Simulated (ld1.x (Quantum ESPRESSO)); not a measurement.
## Fr: TM pseudisation with PBE, scalar-relativistic reference atom.

Fr (Z = 87), norm-conserving Troullier–Martins (Kleinman–Bylander form), made with ld1.x (Quantum ESPRESSO) 7.5 (PBE, scalar-relativistic). Core [Rn], reference 6d1 7s0 7p0. Waves: 7p (bound, empty): rc 3.50 bohr; 6d (bound): rc 4.20 bohr; 7s (bound, empty): rc 4.20 bohr. Local part: the s channel. Core correction: none.

All-electron outer shells of the reference configuration (PBE, scalar-relativistic, ld1.x):

```json
{"shell": "6s", "level (eV)": "-29.06", "outermost node (bohr)": "0.88", "outermost maximum (bohr)": "1.58"}
{"shell": "6p", "level (eV)": "-12.81", "outermost node (bohr)": "1.01", "outermost maximum (bohr)": "1.93"}
{"shell": "7s", "level (eV)": "-2.52", "outermost node (bohr)": "2.12", "outermost maximum (bohr)": "4.47"}
{"shell": "7p", "level (eV)": "-0.97", "outermost node (bohr)": "2.80", "outermost maximum (bohr)": "7.46"}
{"shell": "6d", "level (eV)": "-0.61", "outermost node (bohr)": "1.29", "outermost maximum (bohr)": "4.14"}
```

Calculated quality:

| Item | Value |
| --- | --- |
| Cutoffs needed | 6 Ry and 6 Ry (the cutoffs (Ry, on a coarse ladder) from which the occupation-weighted sum of valence levels, in a spherical-Bessel basis at the reference potential, stays within 10 and 1 mRy of its value at 400 Ry) The cutoffs count occupied waves only; the empty 7p level needs 25 Ry at the loose tolerance. |
| Ghost test | ghost state, extra bound levels that the all-electron valence spectrum of the same l lacks: p at -13.6 eV; a true bound ghost makes a file unfit for plane-wave use (spherical-Bessel basis up to 400 Ry, 20 bohr box) |
| Largest excitation error | +160 meV (all-electron minus pseudo) for 6d0 7s0 7p1, out of 4 test configurations |

Generation and tests took about 1.2 s on one core of a shared server CPU.
